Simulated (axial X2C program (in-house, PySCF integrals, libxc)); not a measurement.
# Ω levels of SPaS⁻ from open-shell CI on f(δφ)1 s1 f(π)0

Computed with an in-house all-electron X2C program for linear molecules (integrals from PySCF): two-component X2C with atomic mean-field Coulomb and Gaunt terms, basis S dyall-v2z, Pa dyall-v2z (cores contracted in-house). Orbitals come from Hartree–Fock averaged over the configuration Pa f(δφ)1 s1 f(π)0; CI then distributes these electrons over the f(δφ), s, f(π) shells of Pa.

S–Pa–S held linear, both bonds 2.514 Å (near the minimum of the configuration average).

Active spinors (ω > 0):

| shell | ω | ε (eV) | character |
| --- | --- | --- | --- |
| f(δφ) | 3/2 | 7.72 | 99% Pa f |
| f(δφ) | 5/2 | 7.72 | 100% Pa f |
| f(δφ) | 7/2 | 8.21 | 100% Pa f |
| f(δφ) | 5/2 | 8.24 | 100% Pa f |
| s | 1/2 | 0.73 | 64% Pa s, 34% Pa d |
| f(π) | 3/2 | 9.24 | 85% Pa f, 9% Pa p |
| f(π) | 1/2 | 12.02 | 77% Pa f, 16% S p, 6% Pa p |

Lowest levels of this model:

```
Ω  energy (cm⁻¹)     g∥   configuration
2              0   2.13  100% f(δφ)1 s1
3            557   6.16  100% f(δφ)1 s1
1           2744   0.20  100% f(δφ)1 s1
2           2880   4.23  100% f(δφ)1 s1
4           4698  10.00  100% f(δφ)1 s1
3           5575   6.08  100% f(δφ)1 s1
3           6990   7.75  100% f(δφ)1 s1
2           7319   3.88  100% f(δφ)1 s1
2          23850   5.78   100% s1 f(π)1
1          24780   1.81   100% s1 f(π)1
0          28142   0.00         100% s2
```

g∥ is the magnitude of 2⟨Lz + ge Sz⟩ for the +Ω component.

Task: From Ω and g∥ of the lowest level, whose 2⟨Lz + ge Sz⟩ is positive, find ⟨Sz⟩ and ⟨Lz⟩ (ge = 2.0023).

Result: Ω = ⟨Lz⟩ + ⟨Sz⟩ = 2 and ⟨Lz⟩ + ge⟨Sz⟩ = 1.065, so ⟨Sz⟩ = -0.93 and ⟨Lz⟩ = 2.93.

Occupations of the active spinors in the lowest level by ω, shell by shell in order of energy: -7/2: 0.00; -5/2: 0.00 0.00; -3/2: 0.00 0.00; -1/2: 1.00 0.00; 1/2: 0.00 0.00; 3/2: 0.00 0.00; 5/2: 0.97 0.03; 7/2: 0.00. The leading determinant has weight 0.97 among 10.

This point took 2.3 s on 1 thread of Arm Neoverse V1, on a shared host.

There is no dynamic correlation: spin–orbit spacings and, for f shells, spacings inside one term are the most reliable numbers, splittings between terms come out too wide, and energies between configurations are not reliable, so the lowest level need not be the ground state of the molecule. At most 6 roots were kept for each Ω > 0 (twice that for Ω = 0) within 3.5 eV of the lowest, so higher up levels can be missing between those listed; levels with Ω > 0 are doubly degenerate and listed once, Ω = 0 levels singly. States that fill the shells left empty in the average are placed too high. For an anion, levels above electron detachment are held by the basis set. The molecule was held linear; bending was not examined.
